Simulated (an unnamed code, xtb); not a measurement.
One start relaxed at several levels (xtb for GFN2-xTB, else the unnamed code in def2-TZVP; the unnamed code runs restricted): GeF2Cl2, start shape: square planar, trans Cl/F, Cl/F.

```xyz
5

Ge     0.0930    -0.0843     0.0384
Cl    -0.0278     1.6004    -1.5080
Cl    -2.0815     0.3103     0.6381
F      0.1894    -1.4275     1.2713
F      1.8269    -0.3988    -0.4399
```
Charge 0, spin multiplicity 1.

The start has about C2v symmetry, which a relaxation tends to keep; saddle points are then followed down their imaginary modes, and whether a run stops on one can hang on numerical noise. Bonds are judged by distance (1.2 times the sum of covalent radii, 1.32 for bridging hydrogen, 1.5 where pieces are held stiffly; atoms across a flat four-ring of two O, N, S or halogen bridges, and doubly bridged s-block atoms, are not joined).

```tsv
level	first stationary point	lowering from it (kcal/mol)	final structure	point group	Cl–Ge bonds (Å)	F–Ge bonds (Å)	lowest mode (cm⁻¹)	rough cost (core-s, shared machine)
GFN2-xTB	minimum	0.0	same bonds, four-coordinate with largest angles of 120° and 109°	C2v	2.075	1.743	101	-
PBE	first-order saddle, 140i cm⁻¹	42.6	same bonds, tetrahedral	C2v	2.120	1.730	129	200
PBE0	first-order saddle, 153i cm⁻¹	47.8	same bonds, tetrahedral	C2v	2.097	1.705	137	400
```

GFN2-xTB: The run left the plane of its flat start without a push: numerical noise or an electronic solution of lower symmetry broke it.
